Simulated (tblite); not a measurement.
C5H5NS.
Structure used (GFN2-xTB), in Å, numbered top down from 1:
```xyz
12
C5H5NS angstrom
C     -1.9506   -0.6899    0.2794
C     -1.1506    0.2645   -0.1801
C      0.2964    0.2453   -0.1171
C      1.1181   -0.7738    0.4356
N      2.4034   -0.5755    0.3807
S      2.7497    0.8502   -0.3374
C      1.1087    1.2453   -0.5994
H     -3.0207   -0.6097    0.1996
H     -1.5738   -1.5813    0.7505
H     -1.5722    1.1459   -0.6465
H      0.7633   -1.6830    0.8881
H      0.8296    2.1614   -1.0795
```

Method: GFN2-xTB as coded in tblite; computed harmonic values from a numerical Hessian at the method's own geometry, unscaled. The method is semi-empirical: single wavenumbers can be off by several per cent or more. One conformer, not necessarily the lowest.

Harmonic wavenumbers (cm⁻¹): 66.6, 211.5, 212.3, 429.3, 441.2, 542.6, 578.3, 688.4, 697.0, 751.8, 806.8, 837.5, 870.1, 888.7, 962.0, 1009.3, 1029.2, 1095.2, 1177.6, 1287.3, 1369.3, 1393.5, 1439.1, 1525.4, 1675.0, 3055.5, 3114.4, 3125.0, 3139.4, 3169.2.

A = 7135, B = 1508, C = 1245 MHz; mass 111.014 u (most abundant isotopes); point group Cs, symmetry number 1.

Problem. What is the zero-point energy?

Solution. ½Σν̃ = 18794 cm⁻¹ = 53.73 kcal/mol.

Problem. Entropy at 350 K, 1 bar (ideal gas, RRHO, classical rotation)?

Solution. Translation 40.85, rotation 28.05, vibration 16.20: S = 85.1 cal/(mol K).

Problem. And Cp and H(350 K) − H(0)?

Solution. Cp = 29.21 cal/(mol K), of which vibrations give 21.26 (their classical limit is 30 R = 59.6); H(350 K) − H(0) = 6.04 kcal/mol without the zero-point energy, 3.26 from vibrations.

Problem. Blend soft modes into free rotors: weight 1/[1 + (100 cm⁻¹/ν̃)⁴] for the oscillator and the rest for a rotor with moment μB/(μ + B), μ = h/(8π²ν), B = 10⁻⁴⁴ kg m². What vibrational entropy results?

Solution. 15.24 cal/(mol K) in place of 16.20, which changes −T·S at 350 K by +0.34 kcal/mol.

Problem. Which modes carry the vibrational entropy at 350 K?

Solution. 66.6 cm⁻¹: 4.57; 211.5 cm⁻¹: 2.33; 212.3 cm⁻¹: 2.32; 429.3 cm⁻¹: 1.10; 441.2 cm⁻¹: 1.06; 542.6 cm⁻¹: 0.76 cal/(mol K); the other 24 give 4.07 together.

Problem. What must be added to the electronic energy to get the Gibbs energy at 350 K and 1 bar?

Solution. ZPE + [H(350 K) − H(0)] − T·S = 53.73 + 6.04 − 29.79 = 29.98 kcal/mol.

Hindered rotation and anharmonicity are outside this model. Other conformers, if any are populated, would add a mixing term that is left out.
